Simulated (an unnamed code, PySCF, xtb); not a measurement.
Lewis adduct: BFH2 (SMILES BF) (first 4 atoms) with NH3 (SMILES N); geometry from B3LYP-D3(BJ)/def2-TZVP, rigid monomers moved along the line of their centres of mass till B1···N5 is 2.31 Å.
(charge 0, multiplicity 1):
| atom | x (Å) | y (Å) | z (Å) |
|---|---|---|---|
| B | -0.1265 | -0.3731 | 1.4373 |
| F | 0.9369 | 0.3792 | 0.9221 |
| H | -1.2210 | 0.0935 | 1.2095 |
| H | -0.0257 | -1.5662 | 1.2531 |
| N | -0.0737 | -0.2741 | 3.7469 |
| H | -0.1239 | 0.7093 | 4.0010 |
| H | 0.8335 | -0.6297 | 4.0378 |
| H | -0.7980 | -0.7781 | 4.2505 |

Monomers are frozen at their geometry in the pair; levels with a basis set take the counterpoise correction. Rows marked so take none.

Cores are frozen in the correlated methods. Rows in 3-21G, 6-31G* carry no dispersion term and start afresh at each structure (6-31G* with six Cartesian d functions). MP2/6-31G* freezes PySCF's default core.

Codes used: the unnamed code with Gaussian orbitals; PySCF for 3-21G rows, 6-31G* rows, the dispersion terms; xtb for the GFN methods. Values without a source in brackets are computed.

| level | interaction energy (meV) |
|---|---|
| GFN2-xTB | -578.7 |
| PBE/def2-TZVPPD | -892.4 |
| r2SCAN/def2-TZVPPD | -929.6 |
| B3LYP/3-21G (no counterpoise) | -1388.1 |
| B3LYP/6-31G* (no counterpoise) | ___ |
| B3LYP-D4/def2-TZVPPD | -869.8 |
| PBE0-D4/def2-TZVPPD | -927.0 |
| MP2/6-31G* | -862.8 |
| MP2/aug-cc-pVDZ | ___ |

Q: Fill in the missing entries.

A: 
- B3LYP/6-31G* (no counterpoise), interaction energy (meV): -974.8
- MP2/aug-cc-pVDZ, interaction energy (meV): -809.5
